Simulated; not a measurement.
Reactions of C2H5NSn (`C#C[NH][SnH3]`).

Calculated with an electronic-structure code (gas phase, PBE0-D4/def2-TZVP geometries, no zero-point term in ΔE). CCSD(T)/CBS adds triple-zeta CCSD(T) − MP2 to the extrapolated MP2 energy (def2 sets, frozen cores). This one scheme is used for every species, atoms too. Functionals use def2-TZVPP. B3LYP here is the variant with VWN-RPA as its local correlation; programs differ in this. Open shells (•) are unrestricted, without spin–orbit coupling. Spin–orbit coupling would lower the free atoms: a little for C; strongly for Sn. Elements past krypton have def2 core potentials. For Sn outer-core shells are correlated without core-valence functions, so the limit isn't a true one: a few kJ/mol of doubt a bond, and 10 to 20 or more in all where bonds break to atoms. One conformer a species, not always the lowest.

| reaction | B3LYP-D4 (kJ/mol) | r2SCAN-D4 (kJ/mol) |
| --- | --- | --- |
| `C#C[NH][SnH3]` + `O[SiH2]F` → `C#CO[SiH2]F` + `[NH2][SnH3]` | 64 | 64 |
| `C#C[NH][SnH3]` + `FCCF` → `FC[CH](F)[SnH3]` + `C#CN` | 42 | 39 |
| `C#C[NH][SnH3]` + `CC=N` → `C#C/N=C\C` + `[NH2][SnH3]` | -4 | -9 |
| `C#C[NH][SnH3]` → `[CH3][SnH2][C]#N` | -178 | -179 |
| `C#C[NH][SnH3]` + `CCO` → `CC[O][SnH3]` + `C#CN` | -11 | -11 |
| `C#C[NH][SnH3]` + `CC[SiH2][SiH3]` → `CC[SiH2][SnH3]` + `C#CN[SiH3]` | -70 | -67 |
| `C#C[NH][SnH3]` → 2 C• + 5 H• + N• + Sn• | 3033 | 3017 |

Task: Give the CCSD(T)/CBS values in the same order. (Best estimate.)

Result: Computed: 64, 41, -1, -198, -11, -71, 3032 kJ/mol.

Largest T1 diagnostic: 0.014, for `C#C/N=C\C`.

Wall-clock times of runs on species here (6 to 14 atoms): PBE0-D4/def2-TZVPP single point (15 runs), 0.6 to 11 s each on 2 to 4 threads, plus one NVIDIA H100 GPU for one of the runs; PBE0-D4/def2-TZVP vibrational analysis (13 runs), 15 s to 4.3 min each on 2 to 4 threads. They ran on various AMD EPYC, Arm Neoverse and Intel Xeon processors (where recorded). Some hosts and some GPUs were shared, so the times are rough. The program was a development build.
